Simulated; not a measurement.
Start from `N=C([SiH3])[SiH3]` and change one atom or group to get `N=C([SiH3])S`.

PBE0-D4/def2-TZVP geometries, multiplicity 1. Each molecule was computed in one conformer, which needn't be the lowest.

```tsv
property	`N=C([SiH3])[SiH3]`
HOMO energy (ωB97M-V/def2-TZVPP) / eV	-9.24
ideal-gas entropy at 298 K and 1 bar (rigid rotor, harmonic PBE0-D4/def2-TZVP) / J/(mol·K)	354
HOMO energy (PBE/def2-TZVPP) / eV	-5.68
size of the dipole moment (PBE/def2-TZVPP) / D	1.34
size of the dipole moment (B3LYP/def2-TZVPP) / D	1.45
LUMO energy (ωB97M-V/def2-TZVPP) / eV	0.84
```

Task: What does the change do to each property? (Estimate.)

Result: Computed: 
```tsv
property	`N=C([SiH3])S`	shift
HOMO energy (ωB97M-V/def2-TZVPP) / eV	-9.69	-0.45
ideal-gas entropy at 298 K and 1 bar (rigid rotor, harmonic PBE0-D4/def2-TZVP) / J/(mol·K)	334	-20
HOMO energy (PBE/def2-TZVPP) / eV	-6.25	-0.57
size of the dipole moment (PBE/def2-TZVPP) / D	1.45	0.11
size of the dipole moment (B3LYP/def2-TZVPP) / D	1.53	0.08
LUMO energy (ωB97M-V/def2-TZVPP) / eV	1.24	0.40
```

With PBE0 the HOMO falls by 0.54 eV and the LUMO rises by 0.45 eV, so the gap widens by about 0.99 eV. PBE moves the HOMO by -0.57 eV and ωB97M-V by -0.45 eV. The zero-point energy changes by -39.7 kJ/mol with -6 modes. Dipoles are sizes alone; their direction can turn. Modes under 60 cm⁻¹, often nearly free rotors, make the harmonic entropy too high.

B3LYP here is the variant with VWN-RPA as its local correlation; programs differ in this.

Wall times of runs on species here (9 to 11 atoms): PBE0-D4/def2-TZVPP single point (2 runs), 3.2 to 4.6 s each; B97M-V/def2-TZVPP single point (2 runs), 9 to 13 s each; wB97M-V/def2-TZVPP single point (2 runs), 11 to 20 s each; PBE0-D4/def2-TZVP relaxation (2 runs), 37 to 76 s each; PBE0-D4/def2-TZVP vibrational analysis (2 runs), 2.1 to 3.5 min each. They ran on 2 threads of AMD EPYC 7B13 or Arm Neoverse V1. The hosts were shared, so the times are rough. The program was a development build.
